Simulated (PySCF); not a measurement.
From one molecule to another.

First species: CH11GeNSi2.
Numbering: `[CH3:1][NH:2][GeH2:3][SiH2:4][SiH3:5]` (hydrogens: H6, H7, H8 on C1; H9 on N2; H10, H11 on Ge3; H12, H13 on Si4; H14, H15, H16 on Si5)

Second species: C₉H₆O.
InChI=1S/C9H6O/c1-2-9(10)8-6-4-3-5-7-8/h1,3-7H

Levels: CAM-B3LYP/def2-SVPD for dipole moment, HOMO energy, LUMO energy, HOMO–LUMO gap, static isotropic polarisability and electronic spatial extent ⟨r²⟩ about the centre of nuclear charge; TDDFT CAM-B3LYP/def2-SVPD for lowest singlet excitation; TDA CAM-B3LYP/def2-SVPD for lowest triplet excitation (Tamm–Dancoff); ΔSCF CAM-B3LYP/def2-SVPD for vertical ionisation energy; PBE0-D3(BJ)/def2-SVP for rotational constant A and rotational constant C. Geometries: PBE0-D3(BJ)/def2-SVP. All species are isolated and taken at one optimised geometry, non-relativistic unless stated. Electronic properties by PySCF.

Dipoles, sizes and rotational constants follow the conformer. The torsions of the flexible species, by atom-mapped SMILES:
- `[CH3:1][NH:2][GeH2:3][SiH2:4][SiH3:5]`: C1–N2–Ge3–Si4 67°, N2–Ge3–Si4–Si5 34°
- `[CH:1]#[C:2][C:3](=[O:4])[c:5]1[cH:6][cH:7][cH:8][cH:9][cH:10]1`: C2–C3–C5–C6 178°

| property | column X | column Y |
| --- | --- | --- |
| dipole moment | 3.46 D | 1.00 D |
| HOMO energy | -8.94 eV | -8.00 eV |
| LUMO energy | -1.31 eV | 0.65 eV |
| HOMO–LUMO gap | 7.63 eV | 8.65 eV |
| lowest singlet excitation | 3.80 eV | 5.43 eV |
| lowest triplet excitation (Tamm–Dancoff) | 3.30 eV | 5.13 eV |
| static isotropic polarisability | 106.0 au | 114.2 au |
| vertical ionisation energy | 9.58 eV | 8.63 eV |
| electronic spatial extent ⟨r²⟩ about the centre of nuclear charge | 1485 bohr² | 1325 bohr² |
| rotational constant A | 2.938 GHz | 2.342 GHz |
| rotational constant C | 0.728 GHz | 0.933 GHz |

Task: Which column belongs to which species?

Result: Column X is the second species and column Y the first. The first has 16 atoms and 84 electrons, the second 16 and 68.

Task: How does each property change from the first species to the second?

Result: dipole moment +2.46 D; HOMO energy -0.94 eV; LUMO energy -1.96 eV; HOMO–LUMO gap -1.02 eV; lowest singlet excitation -1.63 eV; lowest triplet excitation (Tamm–Dancoff) -1.83 eV; static isotropic polarisability -8.2 au; vertical ionisation energy +0.95 eV; electronic spatial extent ⟨r²⟩ about the centre of nuclear charge +160 bohr²; rotational constant A +0.596 GHz; rotational constant C -0.205 GHz.

On the first: A dipole of 1.00 D is allowed in C1, and pure rotational transitions are dipole-allowed. The polarisability is 16.92 Å³ as a volume (1 au = 0.148185 Å³), or 1.36 au for each of the 84 electrons. The calculation is non-relativistic and has no spin–orbit coupling, an omission that weighs most on germanium.

On the second: The vertical singlet–triplet gap S1 − T1 is 0.50 eV (TDDFT singlet less Tamm–Dancoff triplet; S1: HOMO−2→LUMO, weight 0.91; T1: HOMO−2→LUMO, weight 0.89). The polarisability is 15.70 Å³ as a volume (1 au = 0.148185 Å³), or 1.56 au for each of the 68 electrons.

Wall times with 16 atoms in the input: PBE0-D3(BJ)/def2-SVP geometry optimisation (2 runs), 78 s to 3.4 min each; TDDFT CAM-B3LYP/def2-SVPD (2 runs), 3.3 to 7.1 min each. They ran on one thread of Intel Xeon Platinum 8559C (where recorded). The times give a sense of scale, and aren't a controlled comparison. Some hosts were shared with other jobs.
